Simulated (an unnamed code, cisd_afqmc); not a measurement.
System: CH₃N, charge 0, singlet. CH3N (SMILES C=N).
B3LYP-D3(BJ)/def2-TZVP minimum from the unnamed code:
```
C
N 1 1.2631
H 2 1.0217 1 111.31
H 1 1.0903 2 118.89 3 -180.00
H 1 1.0949 4 116.21 2 -180.00
```
Charge 0, spin multiplicity 1.

Atomisation energy term by term, kcal/mol (programs: unnamed code, cisd_afqmc). UHF or UKS for unpaired electrons; spin-orbit terms are left out. Cores are frozen in correlated methods. Rows without X2C or -DK are non-relativistic. AFQMC/CISD: phaseless, guided by CISD from CCSD amplitudes; bars are statistical, one sigma. Outlying blocks are dropped, and bars are widened where a walk drifts. Over all cases where full CI ran beside it in this data, AFQMC minus full CI had a median of +0.1 mEh and passed +0.4 mEh in a tenth of the cases. CBS(X,Y): correlation extrapolated as X^-3, Hartree-Fock from the larger set (Q,5: extrapolated as (X+1)exp(-9√X)). A bracket is a step between two methods taken in the basis named. '+ core + X2C': CCSD(T) terms for core correlation (cc-pwCVTZ) and scalar relativity (cc-pVTZ-DK). Where a partner has so few electrons that a lower coupled-cluster level is exact, that level stands in.

| term | basis | kcal/mol |
|---|---|---|
| Hartree-Fock | CBS(cc-pVQZ,cc-pV5Z) | 300.33 |
| CCSD correlation | CBS(cc-pVQZ,cc-pV5Z) | 128.82 |
| (T) | CBS(cc-pVQZ,cc-pV5Z) | 8.50 |
| CCSDT(Q) - CCSD(T) | cc-pVTZ | 0.20 |
| CCSDTQ - CCSDT(Q) | cc-pVDZ | -0.07 |
| core correlation | cc-pwCVTZ | 1.64 |
| scalar relativity | X2C, cc-pVTZ-DK | -0.35 |
| minus zero-point energy | B3LYP-D3(BJ)/def2-TZVP, harmonic | -24.97 |
| sum: D0 |  | 414.1 |

The step beyond CCSD(T) by other levels: CCSDTQ in cc-pVDZ 0.47; AFQMC/CISD in cc-pVDZ 0.41 ± 0.23; CCSDT(Q) in cc-pVDZ 0.53 kcal/mol.
